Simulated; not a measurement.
Reactions of C4H7Cl (`C=CCCCl`).

Program: an electronic-structure code. Geometries: PBE0-D4/def2-TZVP. ΔE: electronic, gas phase. CCSD(T)/CBS is the MP2 limit (def2-TZVPP, def2-QZVPP) plus CCSD(T) − MP2 in def2-TZVPP, frozen cores. This one scheme is used for every species. For Ge outer-core shells are correlated without core-valence functions, which leaves a few kJ/mol of doubt a bond. Scalar relativity is left out up to krypton. Each species was taken in one conformer, which may not be the lowest.

```tsv
reaction	MP2/CBS(def2) (kcal/mol)	CCSD(T)/CBS(def2) (kcal/mol)
`C=CCCCl` + CH₃OH → `OCCCCl` + ethylene	0.3	-0.4
`C=CCCCl` + `O[SiH](F)F` → `O[Si](F)(F)CCl` + propene	-5.9	-6.6
`C=CCCCl` + `[NH2][GeH3]` → `C=C[NH][GeH3]` + `CCCl`	1.5	1.6
`C=CCCCl` + `C[SiH2]N` → `C=CN[SiH2]C` + `CCCl`	1.7	1.6
`C=CCCCl` + H₂O → `C=CCCO` + HCl	8.9	7.2
`C=CCCCl` + `BNB` → `BN(B)CC=C` + `CCl`	9.0	8.6
`C=CCCCl` + HCl → `ClCCl` + propene	10.1	9.9
`C=CCCCl` + NH₃ → `C=CCN` + `CCl`	13.8	12.5
`C=CCCCl` + `[OH][AlH2]` → `[AlH2][O]CCCl` + ethylene	16.3	14.2
```

Largest T1 diagnostic: 0.012, for `[OH][AlH2]`.

Wall-clock times of runs on species here: PBE0-D4/def2-TZVP vibrational analysis (20 runs), 0.8 s to 3.9 min each. They ran on 2 to 4 threads of various AMD EPYC and Arm Neoverse processors (where recorded). Some shared hosts; development build.
